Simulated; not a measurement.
Reactions of CH$_{6}$AlBO, SMILES `OC[BH][AlH2]`.

Computed with an electronic-structure code on PBE0-D4/def2-TZVP structures; ΔE is electronic, products minus reactants. CCSD(T)/CBS adds triple-zeta CCSD(T) − MP2 to the extrapolated MP2 energy (def2 sets, frozen cores). This one scheme is used for every species, atoms too. DFT in def2-TZVPP. No spin–orbit coupling; open shells (•) take unrestricted orbitals. Spin–orbit coupling would lower the free atoms: a little for Al, B, C, O. One conformer a species, not always the lowest. Close contacts that the SMILES don't draw, and that count in the energies: O···B 1.68 Å in `BCO`.

```csv
reaction,CCSD/CBS(def2) (kJ/mol),B2PLYP (kJ/mol),ωB97M-V (kJ/mol),CCSD(T)/CBS(def2) (kJ/mol)
`OC[BH][AlH2]` + silanol → `[AlH2][O][SiH3]` + `BCO`,-195,-203,-202,-198
`OC[BH][AlH2]` + `NC=C=O` → `O=C=CNCO` + `[BH2][AlH2]`,48,49,51,48
`OC[BH][AlH2]` → Al• + B• + C• + 6 H• + O•,3204,3211,3258,3243
`OC[BH][AlH2]` + `[OH][AlH2]` → `[AlH2][O][AlH2]` + `BCO`,-193,-202,-200,-196
`OC[BH][AlH2]` + H₂O → `O[BH][AlH2]` + CH₃OH,-129,-139,-133,-129
`OC[BH][AlH2]` → `[CH2]` (triplet) + `O[BH][AlH2]`,236,235,250,246
`OC[BH][AlH2]` + HCl → `OCBCl` + `[AlH3]`,-131,-138,-138,-133
`OC[BH][AlH2]` + silanol → `OCBO[SiH3]` + `[AlH3]`,-170,-174,-173,-169
`OC[BH][AlH2]` + `[SiH3]CS` → `OCSC[SiH3]` + `[BH2][AlH2]`,26,27,26,24
`OC[BH][AlH2]` + H–F → `OCBF` + `[AlH3]`,-175,-187,-186,-173
```

Largest T1 diagnostic: 0.018, for Al•.

Wall-clock times of runs on species here (2 to 13 atoms): PBE0-D4/def2-TZVPP single point (21 runs), 0.15 to 3.3 s each; PBE0-D4/def2-TZVP vibrational analysis (18 runs), 0.8 s to 2.7 min each. They ran on 2 to 4 threads of various AMD EPYC, Arm Neoverse and Intel Xeon processors (where recorded). Some hosts were shared, and the program was a development build.
